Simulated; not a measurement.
Results of a calculation; reference values are marked as such.
Species: Kr3+. Configuration: [Ar] 3d10 4s1 4p3 4d1 (not the ground configuration). Level of theory: Dirac Kohn-Sham, PBE, spin-unpolarised, spherical densities, finite nucleus; open shells fill j = l - 1/2 first; Fermi nuclear charge, rms radius 4.1884 fm (a radial shooting solver on a logarithmic mesh with Libxc functionals).

Normalised radial functions P(r) = r R(r) (large component), r in bohr:

```
   r/bohr * 4p1/2, o 4p3/2 (the largest magnitude, 0.889, reaches the edge; | marks zero, & curves that meet)
 0.002828                             &
 0.003772                             &
 0.004991                             &
 0.006657                             &
 0.008808                             &
  0.01165                             |&
  0.01554                             |&
  0.02057                             | &
  0.02721                             |  &
  0.03629                             |   &
  0.04802                             |    o*
  0.06354                             |      &
  0.08474                             |       &
   0.1121                             |       &
   0.1495                             |    &
   0.1979                            *o
   0.2618                     *o      |
   0.3492                &            |
    0.462                 &           |
   0.6113                         o*  |
   0.8153                             |         o*
    1.079                             |                     &
    1.427                             |                          &
    1.904                             |                     &
    2.519                             |            &
     3.36                             |    &
    4.445                             |&
    5.882                             &
    7.845                             &
    10.38                             &
```

4p1/2: eigenvalue -46.447 eV, 2 radial nodes at r = 0.191, 0.656 bohr, <r> = 1.62 bohr, 90 % of the charge inside 2.38 bohr. 4p3/2: eigenvalue -45.509 eV, 2 radial nodes at r = 0.195, 0.669 bohr, <r> = 1.64 bohr, 90 % of the charge inside 2.42 bohr.

Cost: the calculation behind this took 0.11 s (wall time) on one thread (processor not recorded).
